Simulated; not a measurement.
Polarisability of the actinium ion Ac4+, [Hg] 6p5, at imaginary frequency. Method: scalar-relativistic Kohn-Sham, exchange-only LDA, spin-unpolarised, spherical densities, finite nucleus; Fermi nuclear charge, rms radius 5.6697 fm; computed with a radial shooting solver on a logarithmic mesh with Libxc functionals. Response by self-consistent Sternheimer equations with the Hartree and adiabatic exchange-only LDA kernel, the relativistic mass of each level held fixed and spin-orbit coupling left out.

w (hartree)  alpha1(iw) (bohr^3)
0.00266                    8.068
0.0143                     8.067
0.0360                     8.058
0.0697                     8.031
0.118                      7.963
0.186                      7.814
0.280                      7.516
0.413                      6.970
0.605                      6.070
0.892                      4.801
1.35                       3.354
2.12                       2.048
3.59                       1.065
6.94                      0.4182
17.5                     0.09980

Static values: alpha1 = 8.068 bohr^3 (1.196 angstrom^3; uncoupled 13.60). C6 = 56.62, triple-dipole C9 = 324.1 atomic units. One-pole (London) frequency 4 C6 / (3 alpha1^2) = 1.160 hartree, against 1.883 for minus the highest occupied eigenvalue.

The run behind this took 0.96 s (wall time) on one thread (processor not recorded).
